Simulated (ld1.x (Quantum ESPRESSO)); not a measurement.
# At, RRKJ: configuration errors across variants

At (Z = 85), norm-conserving RRKJ (Kleinman–Bylander form), made with ld1.x (Quantum ESPRESSO) 7.5 (PBE, scalar-relativistic). Core [Xe] 4f14, reference 5d10 6s2 6p5. Waves: 6p (bound): rc 1.70 bohr; 5d (bound): rc 1.40 bohr; 6s (bound): rc 1.75 bohr. Local part: the s channel. Core correction: a·sin(br)/r model core, default radius (core density twice the valence density).

All-electron excitation energies from the reference (eV): (1) 5d10 6s2 6p4 10.484; (2) 5d10 6s2 6p3 29.187; (3) 5d10 6s2 6p2 56.813; (4) 5d10 6s2 6p5.3 -1.676; (5) 5d9 6s2 6p5 46.369; (6) 5d10 6s1 6p6 12.865; (7) 5d10 6s2 6p1 93.928.

The default core radius of the base comes out at 0.78 bohr.

4 further variants failed, have other tests or too few solved ones, and are left out.

Errors AE − PS in meV (a dash: test not solved or not reliable):

```tsv
change	(1)	(2)	(3)	(4)	(5)	(6)	(7)	bound ghosts
base	-2.5	-2.7	-2.7	+1.0	-154	-4.8	-14	none
wave 5d (bound): rc 1.40 bohr becomes 5d (bound): rc 1.16 bohr	-2.5	-2.7	-2.7	+0.9	-152	-4.7	-14	none
wave 6s (bound): rc 1.75 bohr becomes 6s (bound): rc 1.42 bohr	-2.8	-3.0	-0.7	+0.9	-81	-4.8	-1.0	none
core correction a·sin(br)/r model core inside 1.02 bohr	-2.6	-2.7	-2.7	+0.9	-153	-4.7	-14	none
type TM semilocal	-0.3	+7.5	+20	+1.0	+23	-2.1	+18	none
core correction a·sin(br)/r model core inside 1.04 bohr	-2.6	-2.7	-2.7	+0.9	-152	-4.7	-14	none
```

(1) Give the same row for: wave 6s (bound): rc 1.75 bohr becomes 6s (bound): rc 1.64 bohr.

Results:

(1) -2.5, -2.3, -1.3, +1.0, -138, -4.6, -10; bound ghosts: none.

Time and hardware: 7 timed runs behind this needed 3.1 to 5.4 s of wall time each (median 3.2 s), on one thread (processor not recorded).
